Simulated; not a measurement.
Born–Oppenheimer molecular dynamics of C3H10Si (14 atoms, charge 0, multiplicity 1). It starts at the highest image of a converged band. Of that band: Neighbouring images differ by up to 2.9 eV, so the band resolves the path poorly. A vibrational analysis at the climbing image gives one clearly imaginary mode, 1381i cm⁻¹: a first-order saddle point.

These are results of an electronic-structure code, RKS PBE-D4/def2-SVP, not measurements.

```json
{
  "ensemble": "NVE (velocity Verlet)",
  "time step": "0.5 fs",
  "steps asked": "200",
  "starting velocities drawn for": "100 K",
  "seed": "4015"
}
```

First frame:

```xyz
14
Properties=species:S:1:pos:R:3
Si 0.095 0.072 -0.081
H 0.108 -1.814 -0.159
C 1.436 0.294 -1.201
H 0.804 -1.307 -0.725
C 0.362 0.155 1.770
C -1.681 0.246 -0.645
H 1.266 0.473 -2.275
H 2.470 0.427 -0.843
H -0.369 -0.468 2.324
H 0.254 1.209 2.104
H 1.389 -0.177 2.024
H -2.361 -0.415 -0.070
H -1.769 0.006 -1.723
H -2.006 1.298 -0.501
```

(1) What does the run give?

(2) What happens to the structure?

(3) How do temperature and energy run in time?

## Answers

(1) The run went to its last step.

```yaml
steps_done: 200
time_covered: 100 fs
mean_temperature_over_the_second_half: 692 K
spread_of_the_potential_energy_over_the_second_half: 1.6 meV per atom
mean_potential_energy_of_the_second_half_above_the_start: -65.5 meV per atom
```

The conserved energy stayed within 0.054 meV per atom of its start (net change 0.0055 meV per atom), so the integration is sound. The kinetic energy rose, since the run started high on the potential surface and went downhill. It ends in pieces (C3H8Si + H2), so much of that is their flight and rotation, not heat. A run of 0.1 ps of so small a system gives no equilibrium averages. The orbitals stay closed-shell, which can raise the energy where a bond breaks towards radicals; this wasn't checked here.

(2) Between its relaxed ends the band would form H2–H4 and break Si1–H2, C3–H4. These pairs go: H2–H4 1.03 → 0.76 Å, Si1–H2 1.89 → 10.29 Å, C3–H4 1.79 → 10.81 Å. In the last frame they stand as after the step (other bonds may differ from the relaxed reactants and products). Also parted: Si1–H4 1.68 → 10.16 Å. It ends as C3H8Si + H2. Pairs count as bonded within 1.25 times the sum of covalent radii (0.12 Å more for H–H). The details hang on the random start.

(3) 
```tsv
time (fs)	T (K)	potential energy less start (eV)	conserved less start (meV/atom)
0	100	0.000	0.00
3	79	0.033	0.04
6	105	-0.008	0.02
9	181	-0.125	0.04
12	346	-0.382	0.00
15	494	-0.611	0.01
18	610	-0.790	0.00
21	695	-0.923	-0.01
24	739	-0.991	0.02
27	766	-1.033	0.00
30	755	-1.015	0.02
33	761	-1.025	-0.01
36	732	-0.981	0.03
39	714	-0.952	0.02
42	691	-0.916	0.02
45	701	-0.932	0.01
48	714	-0.952	0.01
51	706	-0.940	0.03
54	700	-0.931	0.01
57	700	-0.930	0.01
60	711	-0.948	0.00
63	700	-0.930	0.02
66	687	-0.911	0.02
69	694	-0.922	0.01
72	710	-0.946	0.00
75	705	-0.939	0.01
78	688	-0.912	0.03
81	683	-0.904	0.02
84	686	-0.909	0.00
87	675	-0.891	0.01
90	658	-0.865	0.02
93	662	-0.872	0.03
96	696	-0.925	-0.01
99	699	-0.929	0.01
```

The run took 4.3 min on 2 threads of Intel(R) Xeon(R) Platinum 8488C (Sapphire Rapids), on a shared host, peak memory 0.16 GiB.
